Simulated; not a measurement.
`[F][Cd][O][SiH3]` + `[OH][SnH3]` → `[SiH3][O][SnH3]` + `[OH][Cd][F]` at 400 K and 1 bar (ligand exchange at the Si–O bond).

Calculated with an electronic-structure code (gas phase, PBE0-D4/def2-TZVP geometries, no zero-point term in ΔE). CCSD(T)/CBS is the MP2 limit (def2-TZVPP, def2-QZVPP) plus CCSD(T) − MP2 in def2-TZVPP, frozen cores. def2 core potentials past Kr. For Cd, Sn outer-core shells are correlated without core-valence functions, which leaves a few kJ/mol of doubt a bond. One conformer a species, not always the lowest.

| species | CCSD(T)/CBS energy (Eh) | H − E (kJ/mol) | S (J/(mol·K)) |
| --- | --- | --- | --- |
| `[F][Cd][O][SiH3]` | -633.61664 | 109.6 | 383.0 |
| `[OH][SnH3]` | -291.59405 | 108.6 | 309.2 |
| `[SiH3][O][SnH3]` | -581.91447 | 160.4 | 398.3 |
| `[OH][Cd][F]` | -343.29729 | 57.9 | 305.7 |

H − E and S are ideal-gas, rigid-rotor, harmonic terms from PBE0-D4/def2-TZVP, for one conformer and one mirror image of each species. 1 Eh = 2625.50 kJ/mol, R = 8.31446 J/(mol·K).

Problem. By hand: ΔE, ΔH, ΔS and ΔG.

Solution. ΔE = (-581.91447) + (-343.29729) − (-633.61664) − (-291.59405) = -0.00107 Eh = -2.8 kJ/mol. Δ(H − E) = 160.4 + 57.9 − 109.6 − 108.6 = 0.1, so ΔH = -2.7 kJ/mol. ΔS = 398.3 + 305.7 − 383.0 − 309.2 = 11.8 J/(mol·K). ΔG = -2.7 − 400 × (11.8)/1000 = -7.4 kJ/mol.

Problem. By hand: the equilibrium constant, and the temperature at which ΔG would vanish if ΔH and ΔS stayed fixed.

Solution. log₁₀ K = −ΔG/(RT ln 10) = 1.0. ΔH and −TΔS have one sign here, so there is no such temperature. One of them is within its doubt of zero, so this could turn.

TΔS isn't small against ΔH here. A doubt of 5 kJ/mol in ΔE shifts log₁₀ K by 0.7 here. Other conformers and mirror images would add mixing entropy, several J/(mol·K) or more a flexible species. Modes under 60 cm⁻¹, often nearly free rotors, make the harmonic entropy too high. These are equilibria of isolated gas molecules and say nothing of rates. Largest T1 diagnostic: 0.017 (customary marks: 0.02 for closed shells, 0.045 for open ones).

Wall-clock times of runs on species here (4 to 9 atoms): PBE0-D4/def2-TZVPP single point (4 runs), 0.8 to 2.7 s each on 2 to 4 threads; MP2/def2-QZVPP single point (3 runs), 6.5 to 16 s each on 2 to 4 threads; PBE0-D4/def2-TZVP relaxation (4 runs), 5.5 to 27 s each on 2 to 4 threads; PBE0-D4/def2-TZVP vibrational analysis (4 runs), 21 s to 1.7 min each on 2 to 4 threads; CCSD(T)/def2-TZVPP single point (4 runs), 9 to 98 s each on 2 to 4 threads; CCSD(T)/def2-QZVPP single point, 1.9 min on 4 threads. They ran on Arm Neoverse V1 or Arm Neoverse V2 (where recorded). Some hosts were shared, so the times are rough. The program was a development build.
